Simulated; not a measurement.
The iodine ion I2+, configuration [Kr] 4d10 5s2 5p3 (the NIST ground configuration).

All-electron calculation, Dirac Kohn-Sham, B86b exchange with PBE correlation, spin-unpolarised, spherical densities, point nucleus; open shells are shared between the two j in proportion to 2j + 1. Program: a radial shooting solver on a logarithmic mesh with Libxc functionals.

Energy parts (hartree):
| part | energy |
|---|---|
| total | -7118.65223 |
| kinetic | 7545.90837 |
| electron-nucleus | -17262.71907 |
| Hartree | 2779.90314 |
| exchange-correlation | -181.74468 |

Orbitals (lengths in bohr, moments of r in powers of bohr; r(max) is where P^2 peaks):
| orbital | occ. | eigenvalue (hartree) | <1/r> | r(max) | <r> | <r^4> | small-component weight |
|---|---|---|---|---|---|---|---|
| 1s1/2 | 2 | -1212.188 | 56.85 | 0.01753 | 0.02722 | 2.641e-06 | 3.81e-02 |
| 2s1/2 | 2 | -187.8597 | 13.27 | 0.09924 | 0.1167 | 0.0004491 | 8.15e-03 |
| 2p1/2 | 2 | -176.2972 | 13.25 | 0.07613 | 0.09846 | 0.0002868 | 8.18e-03 |
| 2p3/2 | 4 | -165.3162 | 12.22 | 0.08092 | 0.1041 | 0.0003442 | 7.76e-03 |
| 3s1/2 | 2 | -38.52116 | 4.731 | 0.2858 | 0.3137 | 0.01932 | 2.41e-03 |
| 3p1/2 | 2 | -33.74200 | 4.641 | 0.2722 | 0.3040 | 0.01843 | 2.35e-03 |
| 3p3/2 | 4 | -31.67549 | 4.387 | 0.2829 | 0.3155 | 0.02122 | 2.24e-03 |
| 3d3/2 | 4 | -23.25916 | 4.241 | 0.2300 | 0.2865 | 0.01730 | 2.12e-03 |
| 3d5/2 | 6 | -22.82467 | 4.176 | 0.2330 | 0.2901 | 0.01808 | 2.09e-03 |
| 4s1/2 | 2 | -7.38201 | 1.901 | 0.6808 | 0.7398 | 0.5629 | 6.90e-04 |
| 4p1/2 | 2 | -5.71424 | 1.791 | 0.6987 | 0.7724 | 0.7037 | 6.27e-04 |
| 4p3/2 | 4 | -5.31173 | 1.709 | 0.7229 | 0.8005 | 0.8122 | 5.92e-04 |
| 4d3/2 | 4 | -2.63072 | 1.457 | 0.7731 | 0.9119 | 1.615 | 4.51e-04 |
| 4d5/2 | 6 | -2.56748 | 1.437 | 0.7816 | 0.9231 | 1.698 | 4.41e-04 |
| 5s1/2 | 2 | -1.32320 | 0.6970 | 1.673 | 1.876 | 23.14 | 1.28e-04 |
| 5p1/2 | 1 | -0.93307 | 0.6002 | 1.884 | 2.153 | 41.83 | 9.71e-05 |
| 5p3/2 | 2 | -0.88560 | 0.5759 | 1.955 | 2.233 | 48.19 | 9.08e-05 |
| 6s1/2 | 0 | -0.40218 | 0.2953 | 4.057 | 4.358 | 634.2 | 3.05e-05 |

The highest occupied level is 5p3/2 at -24.098 eV. For comparison, the ionisation energy in NIST's Atomic Spectra Database is 29.57 eV (measured). In exact Kohn-Sham theory the highest level is minus the ionisation energy, but local and semilocal functionals leave it too shallow, through self-interaction and a potential that decays too fast; potentials with the right tail come closer. The density falls to 0.001 e/bohr^3 at r = 3.91 bohr. Summed over all electrons, <r^2> = 41.79 bohr^2, which gives a Langevin (diamagnetic) susceptibility term of -33.1 x 10^-6 cm^3/mol.

Beside tabulated values, note that spin-unpolarised runs miss the spin-polarisation part of the exchange energy of open shells.

Cost: the calculation behind this took 0.16 s on one thread (processor not recorded).
